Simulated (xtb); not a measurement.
acetone (C$_{3}$H$_{6}$O), singlet, at a GFN2-xTB geometry; GFN2-xTB in xtb.

A correct input:

Here is a job for xtb.
```
$ xtb mol.xyz --gfn 2 --chrg 0 --uhf 0 --json

# file mol.xyz
10

O     -0.00202356     0.00502782     1.40163302
C     -0.00028613     0.00071094     0.19819253
C     -0.00598572     1.26596943    -0.62421820
C      0.00777494    -1.27041500    -0.61510003
H      0.00018810     2.13672408     0.02569315
H     -0.00028442    -2.13648476     0.04102096
H     -0.89240581     1.29081337    -1.25420279
H      0.86770223     1.28962202    -1.27163889
H      0.89601009    -1.29976872    -1.24232811
H     -0.86404026    -1.29872071    -1.26485435
```

It converges to -13.53414 Eh.

Edit:
```diff
 # file mol.xyz
-10
+9
-H      0.86770223     1.28962202    -1.27163889
```

Q: Predict the outcome of the edited job.

A: The line of atom 8 (H) was lost. The run ends without an error, but with the wrong result: -12.92841 Eh against -13.53414 Eh for the correct input (380.1 kcal/mol). Signs: gap 3.84 eV in place of 4.10 eV; gradient norm 0.069 Eh/bohr in place of 0.000 Eh/bohr.

Edit:
```diff
-$ xtb mol.xyz --gfn 2 --chrg 0 --uhf 0 --json
+$ xtb mol.xyz --gfn 2 --chrg 1 --uhf 0 --json
```

Q: Predict the outcome of the edited job.

A: The charge was typed as 1. The run ends without an error, but with the wrong result: -12.99743 Eh against -13.53414 Eh for the correct input (336.8 kcal/mol). Signs: gap 4.11 eV in place of 4.10 eV; gradient norm 0.062 Eh/bohr in place of 0.000 Eh/bohr.

Edit:
```diff
-$ xtb mol.xyz --gfn 2 --chrg 0 --uhf 0 --json
+$ xtb mol.xyz --gfn 2 --chrg 0 --uhf 0 --iterations 3 --json
```

Q: What happens when this is run?

A: --iterations 3 is too few SCF cycles. The run doesn't converge: `-1- scf: Self consistent charge iterator did not converge`.

Edit:
```diff
 10
-
```

Q: Predict the outcome of the edited job.

A: The XYZ file lacks its comment line. The program stops before any SCF cycle: `-1- Error: Atom number missmatch in xyz file`.
